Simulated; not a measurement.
Program: an electronic-structure code.

input.yaml

```yaml
crystal:
  lattice:
    - [0.0, 5.43, 5.43]
    - [5.43, 0.0, 5.43]
    - [5.43, 5.43, 0.0]
  atoms:
    - { symbol: Si, position: [0.01891261, -0.02938544, 0.01232113] }
    - { symbol: Si, position: [0.07463026, 0.15031553, 0.15729996] }
    - { symbol: Si, position: [0.00821489, -0.0153326, 0.51630774] }
    - { symbol: Si, position: [0.14962032, 0.06337267, 0.65011647] }
    - { symbol: Si, position: [-0.01989167, 0.50645166, -0.00996983] }
    - { symbol: Si, position: [0.12426621, 0.611258, 0.13159646] }
    - { symbol: Si, position: [0.01718744, 0.47528223, 0.51925099] }
    - { symbol: Si, position: [0.13031013, 0.62475225, 0.61762907] }
    - { symbol: Si, position: [0.46373674, -0.00330592, -0.05054214] }
    - { symbol: Si, position: [0.52479931, 0.15665026, 0.09909367] }
    - { symbol: Si, position: [0.52702253, -0.02750925, 0.48198225] }
    - { symbol: Si, position: [0.63636147, 0.10955437, 0.6076855] }
    - { symbol: Si, position: [0.51688557, 0.49145575, 0.00736811] }
    - { symbol: Si, position: [0.62034133, 0.6460979, 0.14364783] }
    - { symbol: Si, position: [0.48633204, 0.49301135, 0.51758266] }
    - { symbol: Si, position: [0.63446076, 0.62087111, 0.64769953] }
    - { symbol: C, position: [0.7581728, 0.93927239, 0.19227081], spin: 1.0 }
magnetization:
  spin_polarized: true
basis:
  ecutwfc: 420.0
kpoints:
  mp_grid: { grid: [2, 2, 2] }
hamiltonian:
  xc: pbe
  pseudopotentials: { kind: paw, paw: { folder: soft_1 } }
scf:
  occupations: { method: fermi_dirac, width: 0.02 }
  lower_state_search: "off"
  max_iter: 60
md:
  timestep: 1.5
  n_steps: 25
  ensemble: nve
  temperature: 1260.0
  initial_velocities: maxwell_boltzmann
  seed: 139277
  temperature_schedule: [{ n_steps: 10, end_temperature: 100.0 }]
```

Command:

```bash
$ dft run input.yaml --threads 1 --pin off --max-ram 3072MiB --backend cpu --events-out ev --progress --plain --runs-dir out
```

Task: Does this input run?

Result: The input was rejected before any iteration.

```
Error: invalid value for `md.temperature_schedule`: only applies to ensemble: nvt_langevin, nvt_nose_hoover or npt_langevin, whose set-point it moves — drop it or switch ensemble
```

The PBE dynamics run behind this (17 atoms in its input) lasted 0.04 s of wall time on one thread of Arm Neoverse V2, with a peak memory of 0.057 GiB. The host was shared, and the program was a development build.
